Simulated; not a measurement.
Values are calculated unless marked as measured or tabulated.
Neutral mendelevium inside a hard spherical wall (all orbitals vanish at R), configuration held at [Rn] 5f13 7s2 and not refilled when levels cross. Code: a radial shooting solver on a logarithmic mesh with Libxc functionals. Model: scalar-relativistic Kohn-Sham, PBE, spin-polarised, spherical densities, finite nucleus; open shells are filled with parallel spins first (spin-orbit coupling, left out, can overturn this in heavy ions); Fermi nuclear charge, rms radius 5.89 fm (estimated from 0.836 A^(1/3) + 0.57 fm). Eigenvalues in eV for spin up, with the zero of energy where the potential of the charges vanishes at infinity; a dash marks a level that is unbound or too diffuse for the functional's potential to be trusted. A positive occupied level is held by the wall or, in an anion where self-interaction has pushed it up, behind a barrier. The pressure on the wall is -dE/dV.

| R (bohr) | E (hartree) | kinetic (hartree) | e(6s) | e(6p) | e(5f) | e(7s) | e(7p, empty) | e(6d, empty) | pressure (GPa) |
|---|---|---|---|---|---|---|---|---|---|
| free | -35608.4165 | 43749.957 | -61.952 | -25.462 | -5.708 | -4.094 | - | -0.408 | 0 |
| 15 | -35608.4165 | 43749.957 | -61.950 | -25.460 | -5.707 | -4.093 | -0.793 | -0.396 | < 0.0001 |
| 12 | -35608.4163 | 43749.960 | -61.932 | -25.442 | -5.688 | -4.079 | -0.681 | -0.348 | 0.00335 |
| 10 | -35608.4149 | 43749.974 | -61.844 | -25.354 | -5.601 | -4.006 | -0.397 | -0.212 | 0.0369 |
| 8 | -35608.4050 | 43750.051 | -61.464 | -24.981 | -5.228 | -3.652 | 0.533 | 0.261 | 0.411 |
| 7 | -35608.3859 | 43750.171 | -60.990 | -24.517 | -4.760 | -3.132 | 1.682 | 0.837 | 1.43 |
| 5 | -35608.1863 | 43751.140 | -58.534 | -22.195 | -2.311 | 0.718 | 9.009 | 4.075 | 23.2 |
| 4 | -35607.6802 | 43753.412 | -55.067 | -19.004 | 1.287 | 8.235 | 21.646 | 9.072 | 137 |
| 3.5 | -35606.9628 | 43756.620 | -51.492 | -15.606 | 5.160 | 17.238 | 35.495 | 14.446 | 403 |
| 3 | -35605.2391 | 43764.151 | -44.955 | -8.905 | 12.519 | 35.715 | 61.746 | 24.795 | 1390 |
| 2.5 | -35600.5119 | 43783.637 | -31.807 | 6.179 | 27.554 | 77.504 | 116.37 | 47.239 | 5830 |

Cost: 11 timed runs behind this needed 0.53 to 0.68 s of wall time each (median 0.63 s), on one thread (processor not recorded).
